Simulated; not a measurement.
The numbers below are computed, except where a source is named.
Species: Ac2+. Configuration: [Rn] 7s1. Level of theory: scalar-relativistic Kohn-Sham, r2SCAN, spin-polarised, spherical densities, finite nucleus; open shells are filled with parallel spins first (spin-orbit coupling, left out, can overturn this in heavy ions); meta-GGA in the generalised Kohn-Sham scheme; Fermi nuclear charge, rms radius 5.6697 fm; hard spherical wall at 7 bohr (a radial shooting solver on a logarithmic mesh with Libxc functionals).

Unscreened Slater integrals over Kohn-Sham orbitals (eV). They are taken over the spin-up orbitals. Empty in this configuration: 6d.

integral,value
"F0(7s,7s)",6.8763
"F0(7s,6p)",8.1523
"G1(7s,6p)",0.94732
"F0(7s,6s)",8.3891
"G0(7s,6s)",0.43726
"F0(7s,5d)",8.8187
"G2(7s,5d)",0.39903
"F0(7s,6d)",7.4599
"G2(7s,6d)",2.8533
"F0(6p,6p)",12.539
"F2(6p,6p)",6.8543
"F0(6p,6s)",13.649
"G1(6p,6s)",8.5936
"F0(6p,5d)",15.299
"F2(6p,5d)",5.1200
"G1(6p,5d)",1.6054
"G3(6p,5d)",1.5057
"F0(6p,6d)",9.8335
"F2(6p,6d)",4.6525
"G1(6p,6d)",4.9671
"G3(6p,6d)",3.1233
"F0(6s,6s)",15.268
"F0(6s,5d)",17.981
"G2(6s,5d)",3.2125
"F0(6s,6d)",10.247
"G2(6s,6d)",2.4248
"F0(5d,5d)",25.473
"F2(5d,5d)",13.502
"F4(5d,5d)",9.1663
"F0(5d,6d)",10.857
"F2(5d,6d)",2.3686
"F4(5d,6d)",1.0091
"G0(5d,6d)",0.44314
"G2(5d,6d)",0.57616
"G4(5d,6d)",0.48997
"F0(6d,6d)",8.5093
"F2(6d,6d)",4.5813
"F4(6d,6d)",3.0741

Time and hardware: the calculation behind this needed 0.28 s of wall time on one thread (processor not recorded).
